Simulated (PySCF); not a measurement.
Geometries of 2 isomers of C7H5 (doublet state), from PBE0-D3(BJ)/def2-SVP geometry optimisation, gas phase (PySCF 2.14.0). One conformer each, no zero-point energy, no frequencies.

Task: Which is lower in electronic energy at this level?
A.
```xyz
12
angstrom
C     -0.343   -1.602    0.186
C     -1.555   -0.915    0.105
C     -1.551    0.480   -0.058
C     -0.351    1.217   -0.146
C      0.791    0.455   -0.057
C      0.813   -0.906    0.103
C      2.122   -0.200    0.015
H     -2.510   -1.445    0.168
H     -2.508    1.006   -0.119
H     -0.362    2.302   -0.274
H      2.724   -0.304   -0.900
H      2.731   -0.089    0.925
```
B.
```xyz
12
angstrom
C      1.106    0.026   -1.951
C      0.529    0.714   -0.883
C     -0.015    1.468    0.134
C     -0.626    0.682    1.152
C     -0.662   -0.712    1.111
C     -0.094   -1.472    0.050
C      0.492   -0.690   -0.923
H      1.637    0.039   -2.899
H      0.005    2.558    0.182
H     -1.086    1.189    2.004
H     -1.151   -1.241    1.933
H     -0.132   -2.562    0.036
```

Result: B. That is `[CH]1c2ccccc21` [radical], 21.4 kcal/mol below the other.

```json
{"SMILES": "[CH]1c2ccccc21", "atoms numbered as above": "[CH:1]1[c:2]2[cH:3][cH:4][cH:5][cH:6][c:7]21", "E (Eh)": "-269.10583", "relative (kcal/mol)": "0.0", "relative (kJ/mol)": "0.0", "dipole (D)": "0.13", "⟨S²⟩": "0.762"}
{"SMILES": "[c]1cccc2c1C2", "atoms numbered as above": "[c:1]1[cH:2][cH:3][cH:4][c:5]2[c:6]1[CH2:7]2", "E (Eh)": "-269.07179", "relative (kcal/mol)": "21.4", "relative (kJ/mol)": "89.4", "dipole (D)": "1.21", "⟨S²⟩": "0.761"}
```

Cost: of two timed runs behind this (PBE0-D3(BJ)/def2-SVP geometry optimisation; inputs of 12 atoms), the shorter needed 47 s of wall time and the longer 52 s, on one thread (processor not recorded).
